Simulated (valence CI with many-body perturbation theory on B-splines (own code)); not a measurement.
Ts102+: input, log and results

Calculated by relativistic CI+MBPT: five valence electrons over a frozen Dirac-Fock core [Ne], a basis of 11 s, 11 p, 10 d, 8 f, 5 g, 2 h functions for each j, with the one-electron correlation potential Σ1 (screened to all orders), the two-electron term Σ2, the three-electron term Σ3, Breit, model QED; selected single and double excitations, second order for the rest, scaled by the run's own slope (own B-spline code, finite nucleus).

Command, and the settings that its task file holds:

```sh
python run_cv.py task.json out
```

```
atom Ts  Z=117  mass_number=294  rms_radius_fm=6.1289
core [Ne]
valence 3s2 3p3
avg = 1
basis = M
breit = 1
cap = 32000
capref = 2000
cscale = 1
de = 0.0
dress = 0
eps = 2e-08
extrap = 1
h = 0.27
hh = 1
l2 = 3
lcore = 6
maxit = 60
n2 = 5
natural = 1
nlev = 150
nno = [5, 5, 5, 4, 2, 1]
nroot = 36
nsp = [6, 6, 5, 4, 3, 1]
pt2 = 1
qed = 1
rpa = 1
s1 = 1
s2 = 1
s3 = 1
screen = 1
tol = 2e-05
whole = 1
```

(1) Roughly how long does this run take on one core of Intel(R) Xeon(R) Platinum 8259CL CPU @ 2.50GHz (Skylake/Cascade Lake), and how much memory?

Log. The first blocks belong to the next ion, which gives the ionisation energy. Fields: 2J, parity (1 odd), roots, reference size, generating configurations, candidates as configurations/state functions, variational space P, stored matrix elements, Davidson steps; e2 is the range of second-order energies in hartree. The first line gives the box (bohr), its intervals, the orbitals and the steps of their self-consistent field. Window is the range of levels sought, series limit the energy at which the first omitted orbital would enter, core excitation an estimate of the first excitation out of the core, left out the lowest levels not solved, and shifts from estimates the range by which levels moved from their first estimate, all in cm⁻¹.

```
rmax 1.8 intervals 54 orbitals 83 references ['3s2 3p3', '3s2 3p2 3d', '3s 3p4', '3s2 3p 3d2', '3s 3p3 3d'] scf 2 t 1.3
2J=0 par=0 roots 2 ref 27 generators 5 cand 10980/16915 P 2319/3200 nnz 1.4e+06 it 5
2J=0 par=0 roots 2 ref 27 generators 7 cand 14557/24879 P 3978/5875 nnz 3.4e+06 it 5
   second order: generators 8 cand 12898/22204 e2 -0.00004 -0.00000
reference levels 1214, estimated 548, window 73764605 1/cm; series limit 119921015, core excitation 157172327
2J=3 par=1 roots 34 ref 138 generators 19 cand 51577/477339 P 1723/7241 nnz 5.6e+06 it 8
2J=3 par=1 roots 34 ref 138 generators 25 cand 54219/515935 P 5905/31996 nnz 5.9e+07 it 8
   second order: generators 39 cand 85832/867512 e2 -0.03045 -0.00604
2J=3 par=0 roots 31 ref 152 generators 21 cand 53258/507474 P 1618/7042 nnz 5.5e+06 it 8
2J=3 par=0 roots 31 ref 152 generators 26 cand 54375/516030 P 5789/31996 nnz 5.9e+07 it 10
   second order: generators 44 cand 87729/878062 e2 -0.02101 -0.00625
2J=5 par=0 roots 30 ref 157 generators 19 cand 53060/636727 P 1475/6973 nnz 5.9e+06 it 10
2J=5 par=0 roots 30 ref 157 generators 22 cand 54213/648287 P 5199/31990 nnz 6.4e+07 it 10
   second order: generators 39 cand 84967/1159363 e2 -0.01969 -0.00844
2J=5 par=1 roots 29 ref 139 generators 18 cand 52898/636371 P 1529/7249 nnz 6.3e+06 it 8
2J=5 par=1 roots 29 ref 139 generators 21 cand 55555/651838 P 5204/31995 nnz 6.4e+07 it 10
   second order: generators 35 cand 68670/971076 e2 -0.02194 -0.01019
2J=1 par=1 roots 21 ref 84 generators 16 cand 45714/259869 P 2181/6398 nnz 3.7e+06 it 5
2J=1 par=1 roots 21 ref 84 generators 20 cand 49018/280907 P 8333/31999 nnz 5e+07 it 7
   second order: generators 35 cand 63391/365080 e2 -0.01502 -0.00407
2J=1 par=0 roots 20 ref 96 generators 18 cand 47387/276379 P 2147/6394 nnz 3.7e+06 it 8
2J=1 par=0 roots 20 ref 96 generators 22 cand 46361/273231 P 8422/31996 nnz 5e+07 it 9
   second order: generators 36 cand 66929/395079 e2 -0.01190 -0.00402
2J=7 par=0 roots 20 ref 116 generators 14 cand 46490/625928 P 1320/6399 nnz 5.3e+06 it 12
2J=7 par=0 roots 20 ref 116 generators 14 cand 45870/622790 P 4878/31998 nnz 6.8e+07 it 10
   second order: generators 26 cand 64919/889370 e2 -0.01524 -0.01021
2J=7 par=1 roots 21 ref 108 generators 15 cand 50954/657997 P 1405/6399 nnz 5e+06 it 7
2J=7 par=1 roots 21 ref 108 generators 17 cand 53411/673630 P 5298/31978 nnz 6.5e+07 it 8
   second order: generators 31 cand 72238/1113292 e2 -0.01771 -0.00846
2J=9 par=0 roots 12 ref 74 generators 11 cand 42722/545248 P 1475/6400 nnz 4.8e+06 it 9
...
2J=11 par=1 roots 3 ref 30 generators 7 cand 34711/415769 P 5177/31988 nnz 8.9e+07 it 5
   second order: generators 11 cand 41102/507292 e2 -0.00358 -0.00234
2J=11 par=0 roots 5 ref 33 generators 3 cand 23573/341277 P 1257/6400 nnz 4.9e+06 it 8
2J=11 par=0 roots 5 ref 33 generators 3 cand 22908/337410 P 3798/31991 nnz 8.4e+07 it 9
   second order: generators 11 cand 49876/662571 e2 -0.00522 -0.00336
2J=13 par=0 roots 2 ref 13 generators 2 cand 17278/217941 P 1992/6396 nnz 4.6e+06 it 4
2J=13 par=0 roots 2 ref 13 generators 2 cand 16329/214055 P 5077/31983 nnz 8.4e+07 it 5
   second order: generators 6 cand 22297/271511 e2 -0.00243 -0.00190
left out: unestimated 77391486, estimated 77557251, shifts from estimates -6401 to 150
operators 1.5
```

The Davidson iterations converged.

The last digits are not significant, and no measured levels were compared; by estimate large intervals hold to a few tenths of a per cent, small ones and those within an open d or f shell to about a per cent. Among the levels kept, up to 4300 cm⁻¹ of a level comes from second order outside the variational space, and about a tenth of that is noise between levels of different J, which matters for small intervals. The start configuration was taken from a lighter ion of the sequence.

```
Valence energy                            : -3963.154 hartree
Ionisation energy                         : 17837 eV
Reference configurations for the orbitals : 3s2 3p3, 3s2 3p2 3d, 3s 3p4, 3s2 3p 3d2, 3s 3p3 3d
Radial orbitals                           : 83
Box radius                                : 1.83 bohr
Largest variational space                 : 31999
Lowest levels                             : (3s^2 3p1/2^2 3p3/2) J=3/2 0.00, (3s^2 3p1/2^2 3d3/2) J=3/2 30.88, (3s^2 3p1/2^2 3d5/2) J=5/2 81.46, (3s^2 3p1/2 3p3/2^2) J=3/2 282.14, (3s^2 3p1/2 3p3/2^2) J=5/2 283.30, (3s^2 3p1/2 3p3/2^2) J=1/2 285.53, (3s 3p1/2^2 3p3/2^2) J=5/2 307.20, (3s 3p1/2^2 3p3/2^2) J=3/2 310.48, (3s 3p1/2^2 3p3/2^2) J=1/2 311.24, (3s^2 3p1/2 3p3/2 3d3/2) J=5/2 [a] 312.08, (3s^2 3p1/2 3p3/2 3d3/2) J=3/2 [a] 312.81, (3s^2 3p1/2 3p3/2 3d3/2) J=1/2 [a] 312.81, (3s^2 3p1/2 3p3/2 3d3/2) J=7/2 313.43, (3s^2 3p1/2 3p3/2 3d3/2) J=5/2 [b] 318.35 Ry
```

Levels are named by their leading jj configuration (3d3/2^4 stands for four electrons in 3d with j = 3/2), which in mixed levels can hold well under half, so a name can repeat and another be missing. Letters in brackets count levels of one name in rising energy.

Answers

(1) 3.9 min on 1 thread of Intel(R) Xeon(R) Platinum 8259CL CPU @ 2.50GHz (Skylake/Cascade Lake), with other jobs on the host, peak memory 1.1 GiB.
